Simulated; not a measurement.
C3H10GaN (`C[NH][Ga]([CH3])[CH3]`), relaxed with RKS PBE0-D4/def2-TZVP in the Gaussian-basis code of the program from a GFN2-xTB geometry. The force threshold is 0.005 eV/Å; the program also tests the step.

Total charge 0; spin multiplicity 1.

Start:

```xyz
15

C     0.015   -0.726   -2.272
N     0.315   -0.977   -0.867
Ga    0.033    0.104    0.594
C     0.637   -0.700    2.366
C    -0.822    1.918    0.242
H     0.917   -0.766   -2.894
H    -0.705   -1.450   -2.671
H    -0.418    0.272   -2.365
H     0.727   -1.898   -0.754
H     0.396   -0.035    3.198
H     1.716   -0.870    2.367
H     0.148   -1.661    2.542
H    -1.785    1.799   -0.261
H    -0.989    2.460    1.176
H    -0.185    2.532   -0.400
```

(1) How much energy does the relaxation release, and in how many steps? (Best estimate.)

(2) Which bonds change most? (Estimate.)

(3) Give the relaxed structure. (An estimate is asked.)

## Answers

(1) The program gave: 8.84 kJ/mol, in 38 steps, 7 of them rejected.

(2) The calculation gave: Ga3–C4 from 2.037 to 1.966 Å; Ga3–C5 from 2.037 to 1.969 Å; C1–N2 from 1.458 to 1.442 Å; N2–Ga3 from 1.839 to 1.827 Å.

(3) Computed: 
```xyz
15

C    -0.079   -0.728   -2.232
N     0.238   -1.021   -0.856
Ga    0.062    0.079    0.592
C     0.598   -0.663    2.332
C    -0.645    1.880    0.232
H     0.795   -0.797   -2.892
H    -0.852   -1.393   -2.639
H    -0.461    0.293   -2.315
H     0.595   -1.954   -0.726
H    -0.239   -0.641    3.034
H     1.403   -0.068    2.772
H     0.944   -1.695    2.243
H    -1.642    1.821   -0.213
H    -0.714    2.476    1.143
H    -0.004    2.412   -0.476
```

Wall times of runs on this molecule (15 atoms): PBE0-D4/def2-TZVP relaxation, 69 s; PBE0-D4/def2-TZVP vibrational analysis, 93 s. They ran on one NVIDIA H100 GPU, with 2 threads of AMD EPYC 7R13. The hosts and some GPUs were shared with other jobs. The program was a development build.
